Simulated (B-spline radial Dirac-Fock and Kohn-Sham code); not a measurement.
**Magnetic form factor of the 4d shell of Mt⁶⁷⁺**

System: meitnerium as Mt⁶⁷⁺, 1s2 2s2 2p6 3s2 3p6 3d10 4s2 4p6 4d6 (predicted ground configuration).

These are calculated numbers from a radial B-spline solver; the model is configuration-average Dirac-Fock orbitals. ⟨j_K⟩ is the integral of the 4d radial density with the spherical Bessel function j_K(4πsr), s = sin θ/λ.

```tsv
s (Å⁻¹)	⟨j0⟩	⟨j2⟩	⟨j4⟩
0	1.0000	0.0000	0.0000
0.05	0.9987	0.0005	0.0000
0.1	0.9949	0.0020	0.0000
0.15	0.9886	0.0045	0.0000
0.2	0.9799	0.0080	0.0000
0.25	0.9687	0.0124	0.0001
0.3	0.9552	0.0178	0.0001
0.35	0.9395	0.0239	0.0002
0.4	0.9216	0.0309	0.0004
0.45	0.9017	0.0385	0.0006
0.5	0.8799	0.0469	0.0008
0.6	0.8312	0.0652	0.0017
0.7	0.7767	0.0851	0.0030
0.8	0.7176	0.1060	0.0050
0.9	0.6553	0.1272	0.0076
1	0.5912	0.1478	0.0110
1.1	0.5266	0.1674	0.0153
1.2	0.4628	0.1852	0.0204
1.4	0.3417	0.2138	0.0332
1.6	0.2352	0.2309	0.0486
```

Radial moments of the shell: ⟨r²⟩ = 0.06886, ⟨r⁴⟩ = 0.006922, ⟨r⁶⟩ = 0.0009071 in powers of bohr.
